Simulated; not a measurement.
Reactions of C2H6InN, SMILES `CC=[N][InH2]`.

Isolated molecules relaxed with PBE0-D4/def2-TZVP; ΔE leaves out vibrations. CCSD(T)/CBS adds triple-zeta CCSD(T) − MP2 to the extrapolated MP2 energy (def2 sets, frozen cores). This one scheme is used for every species. Double bonds are as drawn, so ΔE can hold a change between cis and trans. DFT in def2-TZVPP. Triplets are unrestricted, without spin–orbit coupling. Elements past krypton have def2 core potentials. For In, Se outer-core shells are correlated without core-valence functions, which leaves a few kJ/mol of doubt a bond. Scalar relativity is left out up to krypton. Each species was taken in one conformer, which may not be the lowest. Close contacts that the SMILES don't draw, and that count in the energies: In···N 2.55 Å in `C[C](=N)[InH2]`; S···B 2.08 Å in `B[SiH](F)S`; S···B 2.09 Å in `B[SiH](F)[S][InH2]`; In···N 2.39 Å in `N[SiH2][NH][InH2]`.

```csv
reaction,CCSD(T)/CBS(def2) (kcal/mol)
`C/C=[N]\[InH2]` + NH₃ → `[NH2][InH2]` + `CC=N`,-3.0
`C/C=[N]\[InH2]` → `C[C](=N)[InH2]`,?
`C/C=[N]\[InH2]` + `FB[SeH]` → `C[Se]BF` + `C=[N][InH2]`,9.2
`C/C=[N]\[InH2]` + `Cl[SiH2]N[SiH2]Cl` → `CN([SiH2]Cl)[SiH2]Cl` + `C=[N][InH2]`,17.9
`C/C=[N]\[InH2]` + `C=C` → `C=C/C=[N]\[InH2]` + CH₄,-7.0
`C/C=[N]\[InH2]` + `B[SiH](F)S` → `B[SiH](F)[S][InH2]` + `CC=N`,-32.8
`C/C=[N]\[InH2]` → `C=[N][InH2]` + `[CH2]` (triplet),112.7
`C/C=[N]\[InH2]` + `FCCl` → `[Cl][InH2]` + `C/C=N/CF`,-34.6
`C/C=[N]\[InH2]` → `CC#[N+][InH3-]`,?
`C/C=[N]\[InH2]` + `N[SiH2]N` → `N[SiH2][NH][InH2]` + `CC=N`,?
```

Problem. Fill in the missing values. (Best estimate.)

Solution. Computed: `C/C=[N]\[InH2]` → `C[C](=N)[InH2]`: +6.8 kcal/mol; `C/C=[N]\[InH2]` → `CC#[N+][InH3-]`: -1.5 kcal/mol; `C/C=[N]\[InH2]` + `N[SiH2]N` → `N[SiH2][NH][InH2]` + `CC=N`: -12.8 kcal/mol.

Largest T1 diagnostic: 0.017, for `C/C=[N]\[InH2]`.

Wall-clock times of runs on species here (3 to 13 atoms): PBE0-D4/def2-TZVPP single point (22 runs), 0.25 to 5.5 s each on 2 to 4 threads, plus one NVIDIA H100 GPU for one of the runs; PBE0-D4/def2-TZVP vibrational analysis (21 runs), 1.7 s to 4.5 min each on 2 to 4 threads. They ran on various AMD EPYC, Arm Neoverse and Intel Xeon processors (where recorded). Some hosts and some GPUs were shared, and the program was a development build.
